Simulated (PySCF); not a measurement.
Gas-phase reaction: Ga(CH3)3 + C5H6 (cyclopentadiene) = GaH(CH3)2 + 2 C3H4 (cyclic)

Computed with PySCF and rigid-rotor harmonic-oscillator thermochemistry at 1 bar. † marks an energy on the PBE0/def2-TZVP geometry and frequencies; other levels use their own. MP2 freezes the core. All species are closed-shell singlets. B3LYP is the form with VWN-RPA correlation. Ga: all electrons, no relativistic terms. Methyl groups turn as free rotors in Ga(CH3)3, GaH(CH3)2. GaH(CH3)2: computed as isolated molecules; such fragments, hydroxides, amides, oligomers or adducts are transient or little studied in the gas. MP2 isn't extrapolated to the basis-set limit; its ΔH°(298 K) is 475.8 kJ in def2-SVP and 495.7 kJ in def2-TZVPP. The harmonic model lacks anharmonicity and excited electronic states, which grow with temperature; levels with a mode under 35 cm⁻¹ are left out.

```json
[
 {"level": "B3LYP/def2-TZVP†", "ΔE electronic, kJ": "481", "ΔH°(298 K), kJ": "462", "ΔS°(298 K), J/K": "175", "ΔG°(2000 K), kJ": "116"},
 {"level": "MP2/def2-SVP†", "ΔE electronic, kJ": "495", "ΔH°(298 K), kJ": "476", "ΔS°(298 K), J/K": "175", "ΔG°(2000 K), kJ": "130"},
 {"level": "PBE/def2-SVP", "ΔE electronic, kJ": "483", "ΔH°(298 K), kJ": "464", "ΔS°(298 K), J/K": "175", "ΔG°(2000 K), kJ": "120"},
 {"level": "PBE/def2-TZVP†", "ΔE electronic, kJ": "484", "ΔH°(298 K), kJ": "465", "ΔS°(298 K), J/K": "175", "ΔG°(2000 K), kJ": "119"},
 {"level": "r2SCAN/def2-TZVP†", "ΔE electronic, kJ": "504", "ΔH°(298 K), kJ": "485", "ΔS°(298 K), J/K": "175", "ΔG°(2000 K), kJ": "139"}
]
```
ΔH° is lowest at B3LYP/def2-TZVP† and highest at r2SCAN/def2-TZVP†. No reference value is set beside these.
